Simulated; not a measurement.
Pa XLIX, 43 electrons, occupied as [Kr] 4d7 (the NIST ground configuration). Calculated with a radial shooting solver on a logarithmic mesh with Libxc functionals: Dirac Kohn-Sham, BP86, spin-unpolarised, spherical densities, finite nucleus; open shells are shared between the two j in proportion to 2j + 1; Fermi nuclear charge, rms radius 5.6995 fm.

Spin-orbit splittings of the eigenvalues, e(l+1/2) - e(l-1/2), with zeta = 2 splitting/(2l+1) and mean radii in bohr:

| shell | occ. | splitting (eV) | zeta (eV) | <r> j=l-1/2 | <r> j=l+1/2 |
|---|---|---|---|---|---|
| 2p | 6 | 3627 | 2418 | 0.04659 | 0.05667 |
| 3p | 6 | 850.5 | 567.0 | 0.1394 | 0.1568 |
| 3d | 10 | 174.3 | 69.74 | 0.1352 | 0.1404 |
| 4p | 6 | 269.2 | 179.4 | 0.2988 | 0.3256 |
| 4d | 7 | 54.68 | 21.87 | 0.3134 | 0.3208 |
| 4f | 0 | 16.77 | 4.790 | 0.2914 | 0.2946 |
| 5p | 0 | 112.9 | 75.24 | 0.5292 | 0.5649 |
| 5d | 0 | 23.53 | 9.412 | 0.5638 | 0.5732 |

Run time: the calculation behind this took 0.11 s of wall time on one thread (processor not recorded).
